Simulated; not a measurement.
Species: Cf V. Configuration: [Rn] 5f8.

Calculated with a radial shooting solver on a logarithmic mesh with Libxc functionals: scalar-relativistic Kohn-Sham, exchange-only r2SCAN, spin-polarised, spherical densities, finite nucleus; open shells are filled with parallel spins first (spin-orbit coupling, left out, can overturn this in heavy ions); meta-GGA in the generalised Kohn-Sham scheme; Fermi nuclear charge, rms radius 5.84 fm (estimated from 0.836 A^(1/3) + 0.57 fm).

Energy parts (eV):
| part | energy |
|---|---|
| total | -895469.99 |
| kinetic | 1082745.51 |
| electron-nucleus | -2289933.06 |
| Hartree | 325936.62 |
| exchange | -14219.05 |

Orbitals (lengths in bohr, moments of r in powers of bohr; <r^-3> diverges for s and p1/2):
orbital  occ.  eigenvalue (eV)  <r^-3>   <1/r>
1s up       1        -135679.8       -   138.0
1s down     1        -135679.8       -   138.0
2s up       1        -26080.75       -   32.60
2s down     1        -26080.76       -   32.60
2p up       3        -21163.14   62490   26.21
2p down     3        -21163.13   62490   26.21
3s up       1        -6768.167       -   11.95
3s down     1        -6766.904       -   11.95
3p up       3        -5418.768   15570   10.17
3p down     3        -5417.426   15580   10.18
3d up       5        -4355.766    1621   9.352
3d down     5        -4354.743    1622   9.353
4s up       1        -1829.843       -   5.230
4s down     1        -1829.251       -   5.227
4p up       3        -1388.598    4241   4.529
4p down     3        -1388.225    4236   4.527
4d up       5        -981.5349   408.0   4.084
4d down     5        -981.0519   407.6   4.083
4f up       7        -565.5500   93.29   3.740
4f down     7        -564.4913   93.24   3.740
5s up       1        -454.9409       -   2.386
5s down     1        -451.2096       -   2.400
5p up       3        -315.7853    1053   2.043
5p down     3        -310.6638    1070   2.057
5d up       5        -177.4774   85.88   1.723
5d down     5        -171.3812   87.26   1.732
5f up       7         -49.7329   11.13   1.225
5f down     1         -43.8541   10.83   1.204
6s up       1        -101.9022       -   1.048
6s down     1         -97.1999       -   1.025
6p up       3         -66.3565   189.8  0.8422
6p down     3         -63.2471   175.4  0.8185

The highest occupied level is 5f down at -43.854 eV. The electron density at the nucleus is 1.149e+07 e/bohr^3 (large components only). The spin density at the nucleus is -15.3 e/bohr^3 (1s 0.1, 2s -2.4, 3s -45.6, 4s 57.4, 5s -179.9, 6s 155.1). Spin moment in Bohr magnetons: 6. The density falls to 0.001 e/bohr^3 at r = 3.21 bohr. For comparison, the ionisation energy in NIST's Atomic Spectra Database is 52 eV (theoretical). In exact Kohn-Sham theory the highest level is minus the ionisation energy, but local and semilocal functionals leave it too shallow, through self-interaction and a potential that decays too fast; potentials with the right tail come closer.

Time and hardware: the run behind this needed 0.3 s of wall time on one thread (processor not recorded).
